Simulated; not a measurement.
The numbers below are computed, except where a source is named.
Task: Mean orbital radii <r> (bohr) of the californium ion Cf3+, [Rn] 5f9, of relativity; Dirac values are averaged over j with weights 2j + 1. Spin-unpolarised spherical Kohn-Sham, BLYP, point nucleus unless stated (finite: rms radius 5.8435 fm), a radial shooting solver on a logarithmic mesh with Libxc functionals. A level marked "c x" has the speed of light scaled by that factor and shares open shells by 2j + 1; other Dirac levels either fill j = l - 1/2 first or share by 2j + 1.

shell  non-rel.
3p       0.1510
3d       0.1305
4s       0.3366
4p       0.3349
4d       0.3287
4f       0.3110
5s       0.6822
5p       0.7071
5d       0.7734
6s        1.523
6p        1.697
5f        1.044

Give the values at the level "Dirac, 2j+1 shares, finite nucleus".

Result: 
shell  Dirac, 2j+1 shares, finite nucleus  change of magnitude (%)
3p                                 0.1382                    -8.52
3d                                 0.1278                    -2.07
4s                                 0.2887                   -14.22
4p                                 0.3113                    -7.06
4d                                 0.3249                    -1.17
4f                                 0.3162                    +1.67
5s                                 0.5899                   -13.54
5p                                 0.6622                    -6.35
5d                                 0.7731                    -0.03
6s                                  1.291                   -15.24
6p                                  1.590                    -6.31
5f                                  1.132                    +8.43

Cost: of two timed runs behind this, the shorter took 0.13 s of wall time and the longer 0.18 s, on one thread of Arm Neoverse V2. The hosts were shared with other jobs.
